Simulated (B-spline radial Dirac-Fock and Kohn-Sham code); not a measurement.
# Conversion-electron coefficients: Fm, 182 keV

Z = 100 (fermium), transition energy 182 keV. The computed values come from an atomic code on a B-spline grid: a Dirac-Hartree-Slater potential of the neutral atom with a Latter tail (no hole, which puts coefficients of high multipoles low close above an edge), finite nucleus with surface currents. Subshells that would emit electrons below 1 keV are left out.

```tsv
subshell	electron energy (keV)	E1	E3	E5	M3	M4
K	39.34	0.106	0.184	0.276	26.9	29.9
L1	154.38	0.0143	1.15	59.6	36.2	172
L2	155.21	0.00747	12.9	818	6.94	40.7
L3	161.11	0.00470	4.25	229	32.3	380
M1	174.82	0.00338	0.394	25.2	11.2	61.0
M2	175.22	0.00184	3.90	298	2.26	14.6
M3	176.61	0.00124	1.31	76.3	10.6	138
M4	177.24	7.30e-05	0.0469	63.9	0.205	3.47
M5	177.51	7.50e-05	0.0588	34.9	0.0952	6.22
total		0.142	26.4	1810	136	936
```

Question: For a pure M3 transition, what fraction of decays emits a photon?

Answer: 1/(1 + α) = 0.00728 with the total α = 136; the total includes the outer subshells that are not listed.
